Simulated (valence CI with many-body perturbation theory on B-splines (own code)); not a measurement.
# Bh⁴⁺ in brief

Method: relativistic CI+MBPT: three valence electrons over a frozen Dirac-Fock core [Rn] 5f14, a basis of 9 s, 9 p, 10 d, 8 f, 5 g, 3 h, 1 i functions for each j, with the one-electron correlation potential Σ1 (screened to all orders), the two-electron term Σ2, the three-electron term Σ3, Breit, model QED; selected single and double excitations, second order for the rest, scaled by the run's own slope (own B-spline code, finite nucleus).

No measured levels were compared; by estimate terms of the open shell hold to 2 to 4 % of their energy, and close levels can change places; different configurations can be misplaced against each other by 1,000 to 8,000 cm⁻¹. Core correlation moves these levels by up to 17000 cm⁻¹, and in measured spectra 5 to 20 % of such shifts remained as error; rates that hang on mixing are uncertain with them.

Levels are named by their leading jj configuration (3d3/2^4 stands for four electrons in 3d with j = 3/2), which in mixed levels can hold well under half, so a name can repeat and another be missing.

Rates and lifetimes use the calculated energies. Strong lines usually hold to 10 to 20 %, long lifetimes can be off by a factor of two.

(1) What is the ground level?

(2) Where does the other parity begin?

(3) What is the ionisation energy?

(4) Name the longest-lived excited levels whose lifetime is computed, and their main decay.

(5) How well does LS coupling describe the low levels?

(6) Among levels below 17.982 eV, which E1 lines absorb most strongly from the ground level?

Answers

(1) (6d3/2^3) J=3/2, composition 60 % 6d³ ⁴F + 28 % 6d³ ²D + 7 % 6d³ ²P, g = 0.622.

(2) At (6d3/2^2 7p1/2) J=5/2, 10.704 eV.

(3) 49.34 eV; NIST lists 49 ± 0.5 eV (semi-empirical).

(4) (6d3/2^2 6d5/2) J=9/2 at 2.443 eV lives 14.3 s, mostly by M1 to (6d3/2^2 6d5/2) J=7/2; (6d3/2^2 6d5/2) J=7/2 at 2.214 eV lives 227 ms, mostly by M1 to (6d3/2^2 6d5/2) J=5/2; (6d3/2^2 7s) J=5/2 at 3.063 eV lives 148 ms, mostly by E2 to (6d3/2^3) J=3/2.

(5) Among the lowest 20 levels the leading LS term, summed over configurations, holds 60 % on average. For single configurations the figures are 57 % in LS and 76 % in jj coupling. Terms mix most in the J = 3/2 level at 5.554 eV, where the leading one holds 36 %.

(6) to (6d3/2^2 7p1/2) J=3/2 at 106.7 nm, f = 0.233; to (6d3/2^2 7p1/2) J=1/2 at 96.58 nm, f = 0.0938; to (6d3/2^2 7p1/2) J=5/2 at 115.8 nm, f = 0.0874.

The run behind this took 3.7 min of wall time on one thread of Intel Xeon at 2.3 GHz. The host was shared, so the time is rough.
